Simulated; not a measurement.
System: C4H4N2, charge 0, singlet. C4H4N2 (pyrimidine, SMILES c1cncnc1).
B3LYP-D3(BJ)/def2-TZVP minimum from the program:
```
C
H 1 1.0812
C 1 1.3873 2 121.69
N 3 1.3327 1 122.14 2 180.00
C 4 1.3317 3 116.11 1 0.00
N 5 1.3317 4 126.86 3 0.00
C 6 1.3327 5 116.11 4 0.00
H 5 1.0847 6 116.57 7 180.00
H 7 1.0850 6 116.65 5 180.00
H 3 1.0850 4 116.65 5 180.00
```
Charge 0, spin multiplicity 1.

Wanted: enthalpy of formation at 298 K (by atomisation, with harmonic B3LYP-D3(BJ) thermal terms and the atoms' measured values of the G2/97 table; no spin-orbit terms), in kcal/mol. UHF or UKS for unpaired electrons; spin-orbit terms are left out. CBS(X,Y): correlation extrapolated as X^-3, Hartree-Fock from the larger set. A bracket is a step between two methods taken in the basis named. The functionals are non-relativistic, so their misses hold any scalar relativity. Double hybrids freeze cores in their MP2 part. '+ core + X2C': CCSD(T) terms for core correlation (cc-pwCVTZ) and scalar relativity (cc-pVTZ-DK). For partners of very few electrons the exact lower level stands in for a higher one. The restricted determinant of C4H4N2 (c1cncnc1, singlet) is unstable towards broken spin symmetry in at least one set run.

Measured: 46.8 kcal/mol, 195.7 kJ/mol (CRC Handbook, as tabulated in the package chemicals); atomic spin-orbit terms, which the calculations lack, would raise the computed values.

### Question
How far off this value is PBE/def2-TZVPD, in which direction, and which of these levels come nearer: r2SCAN/def2-TZVPD, PBE0/def2-TZVPD, B2PLYP/def2-TZVPD, CCSD(T)/CBS(cc-pVTZ,cc-pVQZ) + core + X2C?

### Answer
PBE gives -6.5 kcal/mol, 53.3 kcal/mol below it. Errors of the others: r2SCAN/def2-TZVPD -6.2; PBE0/def2-TZVPD -18.6; B2PLYP/def2-TZVPD 3.8; CCSD(T)/CBS(cc-pVTZ,cc-pVQZ) + core + X2C -2.0; CCSD(T)/CBS(cc-pVTZ,cc-pVQZ) + [CCSDT(Q) - CCSD(T)]/cc-pVDZ + core + X2C -2.9 kcal/mol. Nearer than PBE: r2SCAN/def2-TZVPD, PBE0/def2-TZVPD, B2PLYP/def2-TZVPD, CCSD(T)/CBS(cc-pVTZ,cc-pVQZ) + core + X2C, CCSD(T)/CBS(cc-pVTZ,cc-pVQZ) + [CCSDT(Q) - CCSD(T)]/cc-pVDZ + core + X2C. The highest level lies 2.9 kcal/mol below the tabulated value, which was not checked at its source. Pyrimidine is a rigid ring without other conformers, so missing terms, remaining basis-set error or a fault of the table are possible.
